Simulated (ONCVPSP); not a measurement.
Pseudopotential generation for Cu: ONCV, PBE, fully relativistic.

Input for ONCVPSP 4.0.1:

```
# ATOM AND REFERENCE CONFIGURATION
# atsym  z   nc   nv     iexc    psfile
  Cu 29.00    4    3        4      upf
#
#   n    l    f
    1    0    2.00
    2    0    2.00
    2    1    6.00
    3    0    2.00
    3    1    6.00
    3    2   10.00
    4    0    0.50
#
# PSEUDOPOTENTIAL AND OPTIMIZATION
# lmax
    2
#
#   l,   rc,      ep,       ncon, nbas, qcut
    0    1.85    0.00    4    7    2.90
    1    0.75    0.00    3    6   11.40
    2    0.75    0.00    4    7   14.50
#
# LOCAL POTENTIAL
# lloc, lpopt,  rc(5),   dvloc0
    4    5    0.55    0.00
#
# VANDERBILT-KLEINMAN-BYLANDER PROJECTORs
# l, nproj, debl
    0    2    1.90
    1    2    2.80
    2    2    0.40
#
# MODEL CORE CHARGE
# icmod, fcfact, rcfact
    0    0.00    0.00
#
# LOG DERIVATIVE ANALYSIS
# epsh1, epsh2, depsh
   -4.00    5.00    0.02
#
# OUTPUT GRID
# rlmax, drl
    6.00    0.01
#
# TEST CONFIGURATIONS
# ncnf
    4
# nvcnf
#   n    l    f
    3
    3    1    6.00
    3    2   10.00
    4    0    1.00
#
    3
    3    1    6.00
    3    2   10.00
    4    0    0.00
#
    3
    3    1    6.00
    3    2    9.00
    4    0    0.00
#
    3
    3    1    6.00
    3    2    9.00
    4    0    1.00
#
```

Command:

```bash
oncvpspr.x < Cu.dat > Cu.out
```

Output (shortened: citation, most of the input echo, consistency checks and plot data are left out):

```
ONCVPSP  (Optimized Norm-Conservinng Vanderbilt PSeudopotential)
relativistic version 4.0.1

#   n    l    f        energy (Ha)
    1    0    2.00    -3.2534177D+02
    2    0    2.00    -3.9177621D+01
    2    1    6.00    -3.3584270D+01    -3.4337536D+01
    3    0    2.00    -4.3641006D+00
    3    1    6.00    -2.7700805D+00    -2.8647583D+00
    3    2   10.00    -3.3160986D-01    -3.4157975D-01
    4    0    0.50    -2.9757873D-01

Reference configufation results
  iterations    39
  all-electron total energy (Ha)   -1.65478547D+03

Begin loop to  construct optimized pseudo wave functions
and semi-local pseudopoentials for all angular momenta

   Wellstate for l =  0  n =  6 kap= -1
     eigenvalue =   1.6024
     asymptotic potential =   2.1024
     half-point radius =  4.3981

Calculating optimized projector #   1

 for l=   0

    Fraction of norm inside rc  0.205091
    Optimizing pswf for qcut=   2.91 a_B^-1,  ecut=   4.23 Ha
    Residual kinetic energy error=  3.66D-03 Ha

    Energy error per electron        Cutoff
         Ha          eV             Ha
         0.01000     0.27211        3.23
         0.00100     0.02721        8.29
         0.00010     0.00272       25.63
         0.00001     0.00027       32.54

Calculating optimized projector #   2

 for l=   0

    Fraction of norm inside rc  0.113222
    Optimizing pswf for qcut=   2.91 a_B^-1,  ecut=   4.23 Ha
    Residual kinetic energy error=  3.63D-02 Ha

    Energy error per electron        Cutoff
         Ha          eV             Ha
         0.01000     0.27211        5.51
         0.00100     0.02721       25.52
         0.00010     0.00272       48.41
         0.00001     0.00027       57.83

   Wellstate for l =  1  n =  4 kap= -2
     eigenvalue =   0.0299
     asymptotic potential =   0.5299
     half-point radius =  4.1023

Calculating optimized projector #   1

 for l=   1

    Fraction of norm inside rc  0.555738
    Optimizing pswf for qcut=  11.41 a_B^-1,  ecut=  65.09 Ha
    Residual kinetic energy error=  4.41D-04 Ha

    Energy error per electron        Cutoff
         Ha          eV             Ha
         0.01000     0.27211       33.26
         0.00100     0.02721       42.96
         0.00010     0.00272      184.28

Calculating optimized projector #   2

 for l=   1

    Fraction of norm inside rc  0.025294
    Optimizing pswf for qcut=  11.41 a_B^-1,  ecut=  65.09 Ha
    Residual kinetic energy error=  3.26D-05 Ha

    Energy error per electron        Cutoff
         Ha          eV             Ha
         0.01000     0.27211       23.50
         0.00100     0.02721       33.26
         0.00010     0.00272       42.44
         0.00001     0.00027      113.07

   Wellstate for l =  1  n =  4 kap=  1
     eigenvalue =  -0.0648

Calculating optimized projector #   1

 for l=   1

    Fraction of norm inside rc  0.569917
    Optimizing pswf for qcut=  11.41 a_B^-1,  ecut=  65.09 Ha
    Residual kinetic energy error=  3.84D-04 Ha

    Energy error per electron        Cutoff
         Ha          eV             Ha
         0.01000     0.27211       34.37
         0.00100     0.02721       43.47
         0.00010     0.00272      182.06

Calculating optimized projector #   2

 for l=   1

    Fraction of norm inside rc  0.025149
    Optimizing pswf for qcut=  11.41 a_B^-1,  ecut=  65.09 Ha
    Residual kinetic energy error=  2.82D-05 Ha

    Energy error per electron        Cutoff
         Ha          eV             Ha
         0.01000     0.27211       24.27
         0.00100     0.02721       34.29
         0.00010     0.00272       43.20
         0.00001     0.00027      108.94

   Wellstate for l =  2  n =  4 kap= -3
     eigenvalue =   0.0684
     asymptotic potential =   0.5684
     half-point radius = 11.8435

Calculating optimized projector #   1

 for l=   2

    Fraction of norm inside rc  0.407989
    Optimizing pswf for qcut=  14.53 a_B^-1,  ecut= 105.51 Ha
    Residual kinetic energy error=  6.10D-03 Ha

    Energy error per electron        Cutoff
         Ha          eV             Ha
         0.01000     0.27211       99.86
         0.00100     0.02721      256.16
         0.00010     0.00272      316.67
         0.00001     0.00027      443.58

Calculating optimized projector #   2

 for l=   2

    Fraction of norm inside rc  0.014365
    Optimizing pswf for qcut=  14.53 a_B^-1,  ecut= 105.51 Ha
    Residual kinetic energy error=  2.05D-04 Ha

    Energy error per electron        Cutoff
         Ha          eV             Ha
         0.01000     0.27211       62.79
         0.00100     0.02721       90.37
         0.00010     0.00272      112.27
         0.00001     0.00027      344.94

   Wellstate for l =  2  n =  4 kap=  2
     eigenvalue =   0.0584

Calculating optimized projector #   1

 for l=   2

    Fraction of norm inside rc  0.413509
    Optimizing pswf for qcut=  14.53 a_B^-1,  ecut= 105.51 Ha
    Residual kinetic energy error=  6.30D-03 Ha

    Energy error per electron        Cutoff
         Ha          eV             Ha
         0.01000     0.27211      100.22
         0.00100     0.02721      257.48
         0.00010     0.00272      317.05
         0.00001     0.00027      445.10

Calculating optimized projector #   2

 for l=   2

    Fraction of norm inside rc  0.013927
    Optimizing pswf for qcut=  14.53 a_B^-1,  ecut= 105.51 Ha
    Residual kinetic energy error=  2.03D-04 Ha

    Energy error per electron        Cutoff
         Ha          eV             Ha
         0.01000     0.27211       62.61
         0.00100     0.02721       90.27
         0.00010     0.00272      112.10
         0.00001     0.00027      342.66

Construct Vanderbilt / Kleinmman-Bylander projectors

B matrix Hermiticity error, ll=  0  kap= -1
   1   2   -7.2264D-05

  Orthonormal projector coefficients  1.5307E+01  1.2996E+00

B matrix Hermiticity error, ll=  1  kap= -2
   1   2    3.1001D-04

  Orthonormal projector coefficients  1.9543E+01  3.0579E+00

B matrix Hermiticity error, ll=  1  kap=  1
   1   2    3.2479D-04

  Orthonormal projector coefficients  1.9348E+01  3.0285E+00

B matrix Hermiticity error, ll=  2  kap= -3
   1   2    2.1344D-05

  Orthonormal projector coefficients -1.9040E+02 -7.1028E+00

B matrix Hermiticity error, ll=  2  kap=  2
   1   2    2.1721D-05

  Orthonormal projector coefficients -1.8773E+02 -7.1695E+00

 Orthonormal scalar projector coefficients, l =  1
  1.9476E+01  3.0479E+00  2.0676E-03  1.4267E-05

 Orthonormal spin-orbit projector coefficients, l =  1
  3.1292E-01 -2.5067E-01  8.8207E-02 -1.0123E-03

 Orthonormal scalar projector coefficients, l =  2
 -1.8933E+02 -7.1294E+00 -1.2208E-03 -1.3670E-05

 Orthonormal spin-orbit projector coefficients, l =  2
 -1.1966E+00  1.3313E-01  2.3475E-02 -2.6772E-03

Pseudoatom total energy -149.431605

Diagnostic tests using Vanderbilt-Kleinman-Bylander pseudopotentials
  relativistic with J = L +/- 1/2 projectors

   l  kap   rcore       rmatch      e in        delta e    norm test   slope test

   0  -1   1.8572085   1.9135974  -0.2975787  -0.0000003   1.0000178   1.0000112
   0  -1   1.8572085   1.9135974   1.6024213   0.0000030   1.0002011   1.0002011

   1  -2   0.7526024   0.7754530  -2.7700805  -0.0000460   1.0002180   1.0004200
   1   1   0.7526024   0.7754530  -2.8647583   0.0001343   1.0002344   1.0002979
   1  -2   0.7526024   0.7754530   0.0299195   0.0001925   1.0005207   1.0005207
   1   1   0.7526024   0.7754530   0.0244759   0.0001935   1.0005319   1.0005319

   2  -3   0.7526024   0.7754530  -0.3316099  -0.0000616   1.0001275   1.0002270
   2   2   0.7526024   0.7754530  -0.3415797   0.0001908   1.0002079   0.9999328
   2  -3   0.7526024   0.7754530   0.0683901  -0.0000144   1.0003534   1.0003534
   2   2   0.7526024   0.7754530   0.0680286   0.0000403   1.0003630   1.0003630

Diagnostic tests using Vanderbilt-Kleinman-Bylander pseudopotentials
  relativistic with scalar and spin-orbit non-local projectors

   l  kap   rcore       rmatch      e in        delta e    norm test   slope test

   0  -1   1.8572085   1.9135974  -0.2975787  -0.0000003   1.0000178   1.0000112
   0  -1   1.8572085   1.9135974   1.6024213   0.0000030   1.0002011   1.0002011

   1  -2   0.7526024   0.7754530  -2.7700805  -0.0000790   1.0002142   1.0003949
   1   1   0.7526024   0.7754530  -2.8647583   0.0001016   1.0002306   1.0002748
   1  -2   0.7526024   0.7754530   0.0299195   0.0001662   1.0005159   1.0005159
   1   1   0.7526024   0.7754530   0.0244759   0.0001698   1.0005272   1.0005272

   2  -3   0.7526024   0.7754530  -0.3316099  -0.0000559   1.0001300   1.0002448
   2   2   0.7526024   0.7754530  -0.3415797   0.0001965   1.0002104   0.9999500
   2  -3   0.7526024   0.7754530   0.0683901  -0.0000017   1.0003543   1.0003543
   2   2   0.7526024   0.7754530   0.0680286   0.0000528   1.0003640   1.0003640

Ghost test for J = L + 1/2

 Testing for bound ghosts
   n   l    E NL Schr. Eq   E Basis Diag.   E Cutoff

       0                      -13.355236     53.90  WARNING - GHOST(-)
   1   0       -0.297579       -0.281179     53.90

   2   1       -2.770126       -2.760689    271.63

   3   2       -0.331671       -0.238663    454.25

 Testing for highly-localized positive-energy ghosts
       l    <radius>/rc     E Basis Diag.   E Cutoff

       0        0.753139        4.049937     53.90  WARNING - GHOST(+)

       2        0.747604      140.141090    454.25  WARNING - GHOST(+)

Ghost test for J = L - 1/2

 Testing for bound ghosts
   n   l    E NL Schr. Eq   E Basis Diag.   E Cutoff

       0                      -13.355236     53.90  WARNING - GHOST(-)
   1   0       -0.297579       -0.281179     53.90

   2   1       -2.864624       -2.856286    271.63

   3   2       -0.341389       -0.250738    454.25

 Testing for highly-localized positive-energy ghosts
       l    <radius>/rc     E Basis Diag.   E Cutoff

       0        0.753139        4.049937     53.90  WARNING - GHOST(+)

       2        0.718189      140.507230    454.25  WARNING - GHOST(+)

Test configuration 0

   n   l kap    f        eae           eps        diff
   1   0  -1  2.0000 -325.34177168
   2   0  -1  2.0000  -39.17762074
   2   1  -2  4.0000  -33.58426984
   2   1   1  2.0000  -34.33753602
   3   0  -1  2.0000   -4.36410063
   3   1  -2  4.0000   -2.77008051   -2.77012650   -4.60E-05
   3   1   1  2.0000   -2.86475832   -2.86462407    1.34E-04
   3   2  -3  6.0000   -0.33160986   -0.33167148   -6.16E-05
   3   2   2  4.0000   -0.34157975   -0.34138898    1.91E-04
   4   0  -1  0.5000   -0.29757873   -0.29757905   -3.19E-07

    Total energies and differences
      AE_ref= -1.65478547E+03  AE_tst= -1.65478547E+03  dif=  0.00E+00
      PS_ref= -1.49431605E+02  PS_tst= -1.49431605E+02  dif=  1.62E-12
      PSP excitation error= -1.62E-12

Test configuration 1

psatom_r: WARNING lschvkbb convergence error n,l,kap,iter=   3   2  -3

3
ea(ii),et,emin,emax -2.004836E-01 -1.804352E-01 -1.804352E-01 -1.804352E-01

psatom_r: WARNING lschvkbb convergence error n,l,kap,iter=   2   1  -2

4
ea(ii),et,emin,emax -2.609071E+00 -2.348164E+00 -2.348164E+00 -2.348164E+00

psatom_r: WARNING lschvkbb convergence error n,l,kap,iter=   3   2  -3

4
ea(ii),et,emin,emax -2.004836E-01 -1.804352E-01 -1.804352E-01 -1.804352E-01

psatom_r: WARNING lschvkbb convergence error n,l,kap,iter=   1   0  -1

4
ea(ii),et,emin,emax -1.715690E-01 -1.887259E-01 -1.887259E-01 -1.887259E-01
run_config_r: WARNING for fully non-local PS atom,
 WARNING no output for configuration 2

Test configuration 2

   n   l kap    f        eae           eps        diff
   1   0  -1  2.0000 -325.50908220
   2   0  -1  2.0000  -39.33946007
   2   1  -2  4.0000  -33.74655174
   2   1   1  2.0000  -34.49987238
   3   0  -1  2.0000   -4.53081605
   3   1  -2  4.0000   -2.93744643   -2.93664664    8.00E-04
   3   1   1  2.0000   -3.03195818   -3.03092770    1.03E-03
   3   2  -3  6.0000   -0.49794900   -0.49758092    3.68E-04
   3   2   2  4.0000   -0.50798003   -0.50734539    6.35E-04
   4   0  -1  0.0000   -0.43700004   -0.43700004    0.00E+00

    Total energies and differences
      AE_ref= -1.65478547E+03  AE_tst= -1.65460222E+03  dif=  1.83E-01
      PS_ref= -1.49431605E+02  PS_tst= -1.49248255E+02  dif=  1.83E-01
      PSP excitation error= -1.01E-04

Test configuration 3

   n   l kap    f        eae           eps        diff
   1   0  -1  2.0000 -326.13458332
   2   0  -1  2.0000  -39.97739873
   2   1  -2  4.0000  -34.38313064
   2   1   1  2.0000  -35.13629560
   3   0  -1  2.0000   -5.15414111
   3   1  -2  4.0000   -3.55529871   -3.55472494    5.74E-04
   3   1   1  2.0000   -3.65091150   -3.65014010    7.71E-04
   3   2  -3  5.4000   -1.08433512   -1.08355117    7.84E-04
   3   2   2  3.6000   -1.09536238   -1.09430426    1.06E-03
   4   0  -1  0.0000   -0.82109860   -0.82109860    0.00E+00

    Total energies and differences
      AE_ref= -1.65478547E+03  AE_tst= -1.65381824E+03  dif=  9.67E-01
      PS_ref= -1.49431605E+02  PS_tst= -1.48465018E+02  dif=  9.67E-01
      PSP excitation error=  6.43E-04

Test configuration 4

   n   l kap    f        eae           eps        diff
   1   0  -1  2.0000 -325.72946972
   2   0  -1  2.0000  -39.58373761
   2   1  -2  4.0000  -33.98857166
   2   1   1  2.0000  -34.74162284
   3   0  -1  2.0000   -4.75369438
   3   1  -2  4.0000   -3.15446816   -3.15733113   -2.86E-03
   3   1   1  2.0000   -3.25023470   -3.25302458   -2.79E-03
   3   2  -3  5.4000   -0.68859334   -0.69038108   -1.79E-03
   3   2   2  3.6000   -0.69948176   -0.70103065   -1.55E-03
   4   0  -1  1.0000   -0.49957030   -0.49796175    1.61E-03

    Total energies and differences
      AE_ref= -1.65478547E+03  AE_tst= -1.65447614E+03  dif=  3.09E-01
      PS_ref= -1.49431605E+02  PS_tst= -1.49121332E+02  dif=  3.10E-01
      PSP excitation error= -9.49E-04
```

Note: ghosts flagged at negative energy: s at -363.4 eV; GHOST(+) flagged for s at 110.2 eV. A true bound ghost makes a file unfit for plane-wave use.

The run took about 8.5 s on one core of a shared server CPU.
